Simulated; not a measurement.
Saddle point of CH₈BNO, singlet (CH₆BN ([BH2][NH][CH3]) + H₂O → CH₅N ([CH3][NH2]) + BH₃O ([BH2][OH]) (still joined by a long B–N bond); bonds formed: B1–O7, N2–H6; bonds broken: H6–O7; bonds weakened to dative contacts: B1–N2), PBE0-D4/def2-TZVP structure:

| atom | x (Å) | y (Å) | z (Å) |
| --- | --- | --- | --- |
| B1 | -0.1120 | 1.1628 | -0.1106 |
| N2 | 0.0129 | -0.1919 | 0.6358 |
| C3 | -0.6610 | -1.3728 | 0.1234 |
| H4 | -0.3576 | 2.1033 | 0.5958 |
| H5 | -0.7122 | 1.0828 | -1.1546 |
| H6 | 1.2634 | 0.1933 | 0.1227 |
| O7 | 1.4901 | 1.1709 | -0.4194 |
| H8 | -0.0878 | -0.1197 | 1.6390 |
| H9 | -0.4672 | -1.4628 | -0.9470 |
| H10 | -0.2938 | -2.2790 | 0.6124 |
| H11 | -1.7469 | -1.3238 | 0.2568 |
| H12 | 1.6722 | 1.0370 | -1.3540 |

Energies are electronic, without zero-point energy. Barriers and step energies count from the start structure reached by relaxing down the imaginary mode; all methods use the PBE0-D4 structures, on which another method's saddle can fall below an end. Computed with an electronic-structure code (basis: def2-TZVPP, with def2-QZVPP for the basis limit); correlated methods freeze the cores. B3LYP uses VWN-RPA correlation. Extrapolation: Hartree–Fock as exp(−7.88 √X), correlation as X^−2.97.

```csv
method,barrier (eV),step energy (eV)
SPW92,0.141,-0.709
PBE-D4,0.534,-0.452
BLYP-D4,?,-0.321
r2SCAN-D4,0.607,-0.495
B97M-V,?,-0.476
PBE0-D4,0.608,-0.500
B3LYP-D4,0.795,-0.373
r2SCAN0-D4,0.655,-0.524
BHLYP-D4,0.894,-0.423
CAM-B3LYP-D4,0.742,-0.437
wB97X-V,0.702,-0.482
wB97M-V,0.709,-0.458
B2PLYP,0.792,-0.390
PBE-QIDH,0.648,-0.532
RPA on PBE,?,-0.435
HF,1.309,-0.281
MP2,0.675,-0.478
CCSD,0.827,-0.449
CCSD(T),0.745,-0.463
```

**Question.** Fill in the withheld barriers. (An estimate is asked for; the value comes from the calculation.)

**Answer.** The calculation gives: RPA on PBE 0.741; B97M-V 0.769; BLYP-D4 0.761 eV. Each is the energy of the saddle less that of the start structure, by the same method.

For comparison, the barrier by CCSD(T) at an estimated basis limit (MP2 extrapolated from triple and quadruple zeta, plus CCSD(T) − MP2 in triple zeta) is 0.791 eV.

The T1 diagnostic stays at or below 0.012.

The step is the kind of ligand exchange by which a precursor binds to a hydroxyl group, or is hydrolysed, in atomic layer deposition of oxides.

Labels in which every atom is bracketed show which atoms are joined, not bond orders.

For scale, one of the runs: CCSD(T)/def2-TZVPP, 236 basis functions, launched by `dft run in.yaml --threads 4 --pin off --events-out ev --progress --plain --max-ram 9574MiB`. Hardware: 4 CPU threads of an Intel Xeon, shared host. Wall time 110 s; peak host memory 4.6 GiB.
